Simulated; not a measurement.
System: C2H2Cl2 (charge 0, singlet). SMILES: Cl/C=C\Cl
Structure (B3LYP-D3(BJ)/def2-TZVP minimum search):
```
C
C 1 1.3247
H 1 1.0801 2 120.58
H 2 1.0801 1 120.58 3 0.00
Cl 2 1.7206 4 114.38 1 180.00
Cl 1 1.7206 3 114.38 2 180.00
```
Charge 0, spin multiplicity 1.

Quantity: vertical ionisation energy (to the doublet state of charge +1; each state is the SCF solution reached for its spin), in eV. Cores are frozen in the correlated levels unless marked. Open shells are spin-unrestricted. No spin-orbit coupling. No relativistic terms. Basis-set limits of correlation are two-point, X^-3; Hartree-Fock from the larger set. [CCSD(T)-MP2]/basis is that difference in the basis named.

```json
[
 {"level": "PBE/def2-TZVPD", "program": "unnamed code", "vertical ionisation energy (eV)": "9.43"},
 {"level": "B3LYP/def2-TZVPD", "program": "unnamed code", "vertical ionisation energy (eV)": "___"},
 {"level": "wB97X-V/def2-TZVPD", "program": "unnamed code", "vertical ionisation energy (eV)": "9.75"},
 {"level": "B2PLYP/def2-TZVPD", "program": "unnamed code", "vertical ionisation energy (eV)": "___"},
 {"level": "RI-MP2/CBS(aug-cc-pV(T+d)Z,aug-cc-pV(Q+d)Z)+[CCSD(T)-MP2]/aug-cc-pV(T+d)Z", "program": "unnamed code", "vertical ionisation energy (eV)": "9.98"}
]
```

Q: What belongs in the gaps?

A: 
- B3LYP/def2-TZVPD, vertical ionisation energy (eV): 9.60
- B2PLYP/def2-TZVPD, vertical ionisation energy (eV): 9.65
